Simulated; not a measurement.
The numbers below are computed, except where a source is named.
All-electron atom: Po VI in [Xe] 4f14 5d10 6s1. Level of theory: Dirac Kohn-Sham, relativistic LDA (MacDonald-Vosko exchange, VWN5 correlation), spin-unpolarised, spherical densities, finite nucleus; Fermi nuclear charge, rms radius 5.5628 fm (a radial shooting solver on a logarithmic mesh with Libxc functionals).

X-ray form factor f0, the Fourier transform of the density (f0(0) = 79):

sin(theta)/lambda (1/angstrom)  f0 (electrons)
0.05                                    78.400
0.1                                     76.676
0.15                                    74.038
0.2                                     70.767
0.25                                    67.152
0.3                                     63.440
0.4                                     56.377
0.5                                     50.283
0.6                                     45.217
0.8                                     37.368
1                                       31.314
1.25                                    25.294
1.5                                     20.822
2                                       15.697

The run behind this took 0.19 s of wall time on one thread (processor not recorded).
